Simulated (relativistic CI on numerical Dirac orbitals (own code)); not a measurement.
Computed by Dirac-Coulomb-Breit CI, orbitals from a KLI potential per configuration, model QED, unscaled Slater integrals (own radial code, finite nucleus).

CI space (outside the closed core [Ne]): 3s²3p⁶3d⁶, 3s²3p⁵3d⁷, 3s²3p⁴3d⁸, 3s3p⁶3d⁷, 3p⁶3d⁸, 3s3p⁵3d⁸, 3s²3p⁶3d⁵4s, 3s²3p⁶3d⁵4p, 3s²3p⁴3d⁷4s, 3s²3p⁶3d⁵4d, 3s²3p⁵3d⁶4s, 3s²3p⁶3d⁵4f, 3s²3p⁴3d⁷4p, 3s²3p⁴3d⁷4d, 3s²3p⁵3d⁶4p, 3s²3p⁶3d⁴4s², 3s3p⁵3d⁷4s, 3s²3p⁶3d⁴4s4p, 3s²3p⁶3d⁵5s, 3s3p⁶3d⁶4s, 3s²3p⁵3d⁵4s², 3s²3p⁶3d⁵5p, 3p⁶3d⁷4s, 3s3p⁶3d⁶4p, 3s²3p⁶3d⁵5f, 3p⁶3d⁷4p, 3s3p⁶3d⁵4s², 3p⁶3d⁷4d. Levels of other configurations are missing.

At this charge energies of transitions that change n are usually good to better than 1 %, and those within a shell (Δn = 0) to a few per cent.

Outline of the computed level scheme of Lr LXXX. Lowest level of each configuration: 3s²3p⁶3d⁶ ³F4 at 0.00 eV; 3s²3p⁵3d⁷ ⁵G°6 at 830.06 eV.

Some strong electric-dipole decays among the lowest 45 levels: 3s²3p⁵3d⁷ ³D°3 → 3s²3p⁶3d⁶ ³F4 (8.3e+12 s⁻¹); 3s²3p⁵3d⁷ ³F°4 → 3s²3p⁶3d⁶ ³F4 (6.7e+12 s⁻¹); 3s²3p⁵3d⁷ ³P°1 → 3s²3p⁶3d⁶ ³P2 (5.6e+12 s⁻¹); 3s²3p⁵3d⁷ ³P°2 → 3s²3p⁶3d⁶ ³P2 (3.6e+12 s⁻¹); 3s²3p⁵3d⁷ ³P°1 → 3s²3p⁶3d⁶ ³P0 (3.5e+12 s⁻¹); 3s²3p⁵3d⁷ ¹P°1 → 3s²3p⁶3d⁶ ³P2 (3.0e+12 s⁻¹); 3s²3p⁵3d⁷ ³D°3 → 3s²3p⁶3d⁶ ³P2 (2.1e+12 s⁻¹); 3s²3p⁵3d⁷ ³G°5 → 3s²3p⁶3d⁶ ³F4 (1.2e+12 s⁻¹).

LS names give the leading component of a level, which can be under half, so a name can repeat, a term be missing and a line seem to break the LS rules.

Run time: the run behind this needed 11 s (wall time) on one thread (processor not recorded).
